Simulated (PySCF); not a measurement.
**How methods differ on the fine-structure interval of Pa(82+)**

Pa(82+) [He] 2s2 2p5 [2p1/2^2 2p3/2^3, M_J = 3/2] → Pa(82+) [He] 2s2 2p5 [2p1/2^1 2p3/2^4, M_J = 1/2], as a difference of total energies. All numbers are calculated (PySCF 2.14, the two-component X2C-1e Hamiltonian, in an even-tempered Gaussian basis (16 s from 78 bohr⁻², ratio 2.4; 14 p from 100 bohr⁻², ratio 2.4; 5 d from 340 bohr⁻², ratio 2.6; 4 f from 510 bohr⁻², ratio 2.6)). Correlated levels: nothing frozen; the 26 highest virtual spinors dropped. "Screened" scales the spin-orbit matrix elements by Boettger's factors to mimic the two-electron term; Breit and QED terms are absent.

```tsv
method	fine-structure interval (cm⁻¹)
GHF (screened spin-orbit)	30163000
GMP2 (screened spin-orbit)	30165000
GHF (bare spin-orbit)	30988000
```
